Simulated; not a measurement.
Gas-phase electronic energies from the program, PBE0-D4/def2-TZVP geometries. CBS: MP2 limit from def2 TZ/QZ plus the TZ coupled-cluster correction, frozen cores. Functionals use def2-TZVPP. def2 core potentials past Kr. For Te outer-core shells are correlated without core-valence functions, which leaves a few kJ/mol of doubt a bond. One conformer a species, not always the lowest.

Consider the ligand exchange at the Si–O bond: `C[SiH](O)O[SiH3]` + `OC[TeH]` → `[SiH3]OC[TeH]` + `C[SiH](O)O`.

| level | ΔE (kJ/mol) |
| --- | --- |
| ωB97M-V | 19.0 |
| CCSD(T)/def2-TZVPP | 19.0 |

Q: What does CCSD(T)/CBS give? (An estimate is asked.)

A: the program gave: +19.1 kJ/mol. The listed levels differ from it by -0.1, -0.1 kJ/mol.

Largest T1 diagnostic among the species: 0.012.

In def2-TZVPP, CCSD(T) changes the Hartree–Fock value by −10.7 kJ/mol (the triples alone add −1.8 kJ/mol) and MP2 changes it by −12.6 kJ/mol.

CCSD(T)/CBS has its own doubt, a few kJ/mol and more with outer-core shells, so smaller differences from it don't rank the levels.

Wall times of runs on species here: PBE0-D4/def2-TZVP vibrational analysis (2 runs), 73 s to 1.9 min each. They ran on 2 threads of Arm Neoverse V1 (where recorded). Some shared hosts; development build.
